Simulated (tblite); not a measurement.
Start geometry of `O=Cc1ccc2cccccc1-2` from a force field or distance geometry (Å):
```
atom  x, y, z in Å
O1     2.2000    2.7661   -0.1364
C2     2.5709    1.6019   -0.3662
C3     1.7460    0.4113   -0.2606
C4     2.2154   -0.8553   -0.5362
C5     1.2044   -1.7890   -0.3583
C6     0.0448   -1.1325    0.0034
C7    -1.1803   -1.6977    0.2599
C8    -2.3738   -0.9959    0.3733
C9    -2.6302    0.3496    0.1669
C10   -1.7580    1.4317    0.2974
C11   -0.3999    1.3361    0.3912
C12    0.4019    0.2839    0.0698
H13    3.6079    1.4732   -0.6262
H14    3.2247   -1.1607   -0.8236
H15    1.2444   -2.8621   -0.4927
H16   -1.2033   -2.7715    0.4034
H17   -3.2594   -1.5883    0.6567
H18   -3.6646    0.5894   -0.1327
H19   -2.1751    2.4250    0.3204
H20    0.1790    2.1956    0.7875
```

Q: What comes out of this run: GFN2-xTB geometry optimisation, gas phase (tblite 0.8.0)?

A: 
```
atom  x, y, z in Å
O1     2.2587    2.7341   -0.1789
C2     2.6247    1.5836   -0.3102
C3     1.8046    0.4036   -0.2505
C4     2.2832   -0.9141   -0.4012
C5     1.2367   -1.8072   -0.2935
C6     0.0467   -1.0940   -0.0690
C7    -1.2092   -1.6578    0.0878
C8    -2.4186   -1.0204    0.3106
C9    -2.6761    0.3407    0.4302
C10   -1.8051    1.4170    0.3589
C11   -0.4316    1.4173    0.1499
C12    0.4049    0.3339   -0.0393
H13    3.6957    1.3590   -0.4985
H14    3.3132   -1.1726   -0.5753
H15    1.3069   -2.8769   -0.3684
H16   -1.2429   -2.7402    0.0260
H17   -3.2817   -1.6683    0.4033
H18   -3.7148    0.5973    0.6033
H19   -2.2590    2.3925    0.4822
H20    0.0586    2.3830    0.1295
```

The energy falls by 13.8 kcal/mol over 65 L-BFGS steps, the largest force on an atom goes from 2.53 to 0.009 eV/Å, and the atoms move by 0.288 Å rms after alignment. The bond that changes most is C2–H13 (aldehyde carbon to formyl hydrogen), which lengthens by 0.034 Å. Bonds longer at the end by more than 0.005 Å: 10 of 21; shorter: 9. Among the angles that change most is C3–C2–H13, from 117.8° to 113.0°. Among the dihedrals that turn most is C7–C8–C9–C10, from -27° to 0°. Rotational constants go from 1682, 860.7, 574.4 to 1679, 837.6, 558.8 MHz. The orientation of the end geometry is arbitrary; only internal coordinates are fixed.

Time: 0.44 s wall. Hardware: one thread, Arm Neoverse V2 (aarch64), no GPU, shared host with 96 logical CPUs at a one-minute load of 34.

Its GFN2-xTB frequencies are all real (lowest 77 cm⁻¹). The numbers are those of one conformer.

These are computed values.
